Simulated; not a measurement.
C$_{2}$F$_{3}$, charge +1, singlet, at a GFN2-xTB geometry (a state made from the parent by changing its charge); PBE/def2-SVP.

The input:
Input:
```yaml
crystal:
  periodic: [false, false, false]
  atoms:
    - {symbol: F, position_ang: [1.15534573, -0.27859123, 1.65921878]}
    - {symbol: C, position_ang: [0.64791534, -0.21945991, 0.54912857]}
    - {symbol: C, position_ang: [-0.30479253, 0.09007091, -0.33774232]}
    - {symbol: F, position_ang: [-0.22913886, 1.14836299, -1.06021752]}
    - {symbol: F, position_ang: [-1.15495540, -0.78351243, -0.73992543]}
basis:
  gaussian:
    orbitals: def2-SVP
hamiltonian:
  xc: pbe
total_charge: 1
```

What the program printed (banner, timings and long lists left out):

```
Functional definition: PBE
760 factors; their error is unknown
mean field evaluation 1: about -10187.3822 eV, gradient 5.8e1 eV
mean field evaluation 2: about -10120.1127 eV, gradient 1.8e2 eV
mean field evaluation 4: about -10192.1399 eV, gradient 2.0e1 eV
mean field evaluation 8: about -10192.9020 eV, gradient 1.3e-1 eV
mean field evaluation 16: about -10192.8506 eV, gradient 1.3e-4 eV
mean field -10192.85058835 eV, -374.5803501597 hartree, gradient 4.1e-5 eV, S^2 0.000000; 0 other end points of the search recorded, 0 dependent functions left out
reference -10192.85060168 eV, -374.5803506494 hartree; 19, 19 occupied and 51, 51 virtual orbitals, 760 factors
Total energy: -10192.85060168 eV, -374.5803506494 hartree
```
